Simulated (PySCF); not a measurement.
Series: closo-carboranes with the two carbons farthest apart. All species are isolated molecules in the gas phase. Each species was relaxed from one start; no search for lower structures was made at this level.

All values below come from CAM-B3LYP-D3(BJ)/def2-SVP // PBE0-D3(BJ)/def2-SVP in PySCF 2.14.0. 

| species | LUMO (eV) | dipole moment (D) | HOMO–LUMO gap (eV) | S1 oscillator strength |
|---|---|---|---|---|
| closo-1,5-C2B3H5 | 0.80 | 0.00 | 10.84 | 0.000 |
| closo-1,10-C2B8H10 | -0.03 | … | … | 0.000 |
| closo-1,12-C2B10H12 | … | 0.00 | 11.34 | 0.000 |

Task: Complete the blanks.

Result: 
- closo-1,10-C2B8H10, dipole moment (D): 0.00
- closo-1,10-C2B8H10, HOMO–LUMO gap (eV): 10.05
- closo-1,12-C2B10H12, LUMO (eV): 1.05
